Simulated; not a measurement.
Ag(IH)(OH) (C3H5AgN2O). Total charge 0; singlet. Geometry r2SCAN-D4/def2-SVP; atoms count from 1.

```xyz
12

Ag   -1.617   -0.331    1.522
C    -0.169   -0.078    0.143
C     1.337   -0.461   -1.535
C     1.461    0.847   -1.168
N     0.347   -0.989   -0.726
N     0.540    1.045   -0.155
O    -3.042   -0.698    2.833
H     0.020   -1.948   -0.755
H     1.861   -1.042   -2.288
H     2.115    1.632   -1.538
H     0.385    1.920    0.332
H    -3.236    0.105    3.335
```

In the def2 sets Ag takes a core potential; there is no spin–orbit coupling. No other spin state of charge 0 was run.

(1) Estimate the Mulliken populations from the PBE0/def2-TZVP orbitals of the program.

(2) And the Mayer bond orders between bonded heavy atoms (over 0.3)?

Answers

(1) 
| atom | charge (e) | d electrons |
| --- | --- | --- |
| Ag1 | 0.05 | 9.66 |
| C2 | 0.16 | – |
| C3 | -0.08 | – |
| C4 | -0.08 | – |
| N5 | -0.19 | – |
| N6 | -0.20 | – |
| O7 | -0.79 | – |
| H8 | 0.26 | – |
| H9 | 0.17 | – |
| H10 | 0.17 | – |
| H11 | 0.26 | – |
| H12 | 0.28 | – |
Mulliken values and Mayer orders depend strongly on the basis.

(2) Ag1–C2 0.70 (2.02 Å); Ag1–O7 0.81 (1.97 Å); C2–N5 1.31 (1.36 Å); C2–N6 1.31 (1.36 Å); C3–C4 1.72 (1.36 Å); C3–N5 1.14 (1.38 Å); C4–N6 1.14 (1.38 Å).
